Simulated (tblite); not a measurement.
C6H12NO (doublet state).
Z-matrix (Å and degrees, GFN2-xTB geometry), rows numbered from 1:
```
C 
C   1  1.4728
C   2  1.4304  1  119.96
O   3  1.2344  2  122.09  1     2.16
N   3  1.3804  2  117.62  1  -177.81
C   5  1.4407  3  124.02  2     0.22
C   5  1.4451  3  118.26  2  -174.06
C   7  1.5280  5  112.29  3   102.55
H   1  1.0937  2  110.89  3  -117.00
H   1  1.0874  2  109.51  3     3.75
H   1  1.0931  2  110.73  3   125.09
H   2  1.0760  1  118.27  3   176.88
H   6  1.0950  5  112.05  3   -68.77
H   6  1.0887  5  108.62  3   171.74
H   6  1.0920  5  110.96  3    53.22
H   7  1.0954  5  109.04  3  -135.00
H   7  1.0921  5  106.53  3   -17.36
H   8  1.0870  7  109.77  5   -59.01
H   8  1.0866  7  109.82  5  -178.46
H   8  1.0881  7  111.16  5    61.34
```

Computed values, GFN2-xTB/tblite, gas phase, harmonic and unscaled. This tight-binding method is rough: wavenumbers can miss measured ones by several per cent, in bad cases by 10 to 20. One conformer, not necessarily the lowest. Open shells enter through the occupations alone, without spin polarisation, and single modes of such species can be off by tens of per cent.

Harmonic wavenumbers (cm⁻¹): 50.5, 61.6, 100.3, 120.4, 145.5, 186.4, 206.6, 242.9, 326.1, 383.0, 393.9, 503.3, 510.1, 600.0, 649.9, 795.6, 823.1, 940.5, 963.5, 1021.8, 1057.7, 1073.5, 1082.7, 1094.6, 1120.4, 1178.8, 1227.8, 1280.2, 1318.8, 1331.8, 1359.7, 1377.6, 1401.5, 1417.6, 1435.3, 1449.3, 1458.3, 1482.4, 1492.8, 1496.5, 1501.7, 1580.2, 2925.2, 2927.2, 2932.8, 2963.1, 2973.3, 2986.6, 3023.0, 3030.4, 3046.5, 3047.1, 3048.4, 3116.8.

A = 3764, B = 1276, C = 1052 MHz; mass 114.092 u (most abundant isotopes); point group C1, symmetry number 1; spin multiplicity 2.

Question: Zero-point energy?

Answer: Half the sum of the wavenumbers: 37132 cm⁻¹ = 106.17 kcal/mol.

Question: Give the ideal-gas entropy at 273.15 K and 1 bar in the rigid-rotor, harmonic-oscillator model (classical rotation).

Answer: Translation 39.70, rotation 28.28, vibration 28.84, spin (R ln 2) 1.38: S = 98.2 cal/(mol K).

Question: And Cp and H(273.15 K) − H(0)?

Answer: Cp = 35.73 cal/(mol K), of which vibrations give 27.78 (their classical limit is 54 R = 107.3); H(273.15 K) − H(0) = 6.26 kcal/mol without the zero-point energy, 4.09 from vibrations.

Question: How do the functions run with temperature in this model?

Answer: 
| T (K) | S (cal/(mol K)) | Cp (cal/(mol K)) | H − H(0) (kcal/mol) | G − H(0) (kcal/mol) | ln q(vib) |
| --- | --- | --- | --- | --- | --- |
| 50 | 59.4 | 14.1 | 0.52 | -2.45 | 0.57 |
| 100 | 71.2 | 20.3 | 1.39 | -5.73 | 1.96 |
| 298.15 | 101.4 | 38.1 | 7.18 | -23.06 | 7.67 |
| 373.15 | 110.7 | 45.2 | 10.30 | -31.02 | 9.68 |
| 500 | 125.6 | 56.4 | 16.76 | -46.02 | 12.99 |
| 750 | 151.8 | 73.1 | 33.09 | -80.78 | 19.25 |
| 1000 | 174.5 | 84.3 | 52.86 | -121.63 | 25.11 |

q(vib) and H(0) count from the zero-point level.

Question: Blend soft modes into free rotors: weight 1/[1 + (100 cm⁻¹/ν̃)⁴] for the oscillator and the rest for a rotor with moment μB/(μ + B), μ = h/(8π²ν), B = 10⁻⁴⁴ kg m². What vibrational entropy results?

Answer: 26.51 cal/(mol K) in place of 28.84, which changes −T·S at 273.15 K by +0.64 kcal/mol.

Hindered rotation and anharmonicity are outside this model. Other conformers, if any are populated, would add a mixing term that is left out. The structure is chiral; the term R ln 2 for an equal mix with its mirror image is left out.

On one thread, Arm Neoverse V1 (aarch64) (shared host), this took 0.72 s wall. This covers the Hessian and the dipole derivatives.
